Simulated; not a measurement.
Fl, configuration [Rn] 5f14 6d10 7s2 7p2 (a chosen configuration; the ground configuration is not known). All-electron calculation, scalar-relativistic Kohn-Sham, LDA (Slater exchange, Perdew-Wang correlation), spin-unpolarised, spherical densities, point nucleus. Program: a radial shooting solver on a logarithmic mesh with Libxc functionals.

X-ray form factor f0, the Fourier transform of the density (f0(0) = 114):

sin(theta)/lambda (1/angstrom)  f0 (electrons)
0.05                                   112.375
0.1                                    108.333
0.15                                   103.198
0.2                                     97.742
0.25                                    92.344
0.3                                     87.205
0.4                                     78.020
0.5                                     70.284
0.6                                     63.748
0.8                                     53.356
1                                       45.590
1.25                                    38.508
1.5                                     33.324
2                                       25.571

Timing: the run behind this took 0.29 s of wall time on one thread (processor not recorded).
